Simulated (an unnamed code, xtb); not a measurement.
# Two structures of CH2AlBCuI

Structure a: a singlet given by its coordinates. Structure b: a singlet given by its coordinates. Both are isolated molecules in the gas phase, relaxed with PBE0-D3(BJ)/def2-SVP.

a (Å):

```xyz
7

C     1.2285    1.9966    1.4313
Al    2.7323    3.5559    1.0083
B     1.6599    0.7056    1.2209
Cu    1.3236    1.9536   -0.5679
I     2.2832    3.2964   -2.3495
H     0.4219    2.5573    1.9101
H     2.2053   -0.3434    1.0872
```

Close contacts (Å): C1–Al2 2.21, C1–B3 1.38, C1–Cu4 2.00, Al2–Cu4 2.65, B3–Cu4 2.21, Cu4–I5 2.43, C1–H6 1.09, B3–H7 1.19.

b (Å):

| atom | x (Å) | y (Å) | z (Å) |
| --- | --- | --- | --- |
| C | 1.5456 | 1.4777 | 0.0244 |
| Al | 1.7943 | -0.1167 | 1.0966 |
| B | 0.1832 | 1.6297 | 0.0079 |
| Cu | 3.7941 | -1.1007 | 1.6408 |
| I | -0.3336 | -1.1896 | 1.9643 |
| H | -1.0022 | 1.6853 | 0.0458 |
| H | 2.4457 | 1.9546 | -0.3585 |

Close contacts (Å): C1–Al2 1.94, C1–B3 1.37, Al2–B3 2.61, Al2–Cu4 2.29, Al2–I5 2.54, C1–H7 1.09, B3–H6 1.19.

Q: Estimate E(b) − E(a) at the level CCSD(T)/def2-SVP + ΔMP2/def2-TZVPP.

A: Calculated at CCSD(T)/def2-SVP + ΔMP2/def2-TZVPP: E(b) − E(a) = +2.4 kcal/mol, so structure a lies lower.

Level by level:

```csv
level,geometry,E(b) − E(a) (kcal/mol),departure from the last row (kcal/mol),"job, with rough time for the two"
PBE0-D3(BJ)/def2-SVP,PBE0-D3(BJ)/def2-SVP,+4.6,+2.2,"optimisation, 86 s"
HF/def2-SVP,PBE0-D3(BJ)/def2-SVP,−11.0,−13.3,part of the CCSD(T) run
MP2/def2-SVP,PBE0-D3(BJ)/def2-SVP,+9.8,+7.4,part of the CCSD(T) run
CCSD(T)/def2-SVP,PBE0-D3(BJ)/def2-SVP,+7.6,+5.2,single point
CCSD(T)/def2-SVP + ΔMP2/def2-TZVPP,PBE0-D3(BJ)/def2-SVP,+2.4,,"single point, 87 s"
```

HF/def2-SVP puts the two in the other order. The largest departure from CCSD(T)/def2-SVP + ΔMP2/def2-TZVPP is that of HF/def2-SVP, 13.3 kcal/mol. Levels run at GFN2-xTB geometries aren't shown. The last row adds to CCSD(T) the change of the MP2 difference between the two basis sets, here −5.2 kcal/mol, a large step that makes the value less sure.

With harmonic frequencies from PBE0-D3(BJ)/def2-SVP (ideal gas, rigid rotor, one conformer each, 298.15 K, 1 atm): on the last row, ΔE + ΔZPE = +2.9 kcal/mol. A mode under 50 cm⁻¹ makes harmonic enthalpies and free energies unreliable, so none is given.

The T1 diagnostic of structure a is large, so the coupled-cluster value is less sure. The correlated steps freeze 16 core orbitals; the filled d shell of I is correlated; the last core shell of Cu is correlated, in a basis made for valence electrons. Atoms past krypton carry core potentials in the def2 sets and no spin–orbit term is included. Codes used: unnamed code; the last row on 2 threads of Arm Neoverse V1 on a shared host.

Run times: 12 timed runs behind this (inputs of 7 atoms), on 2 threads of Arm Neoverse V1. The machines were shared, and the unnamed code was a development build.
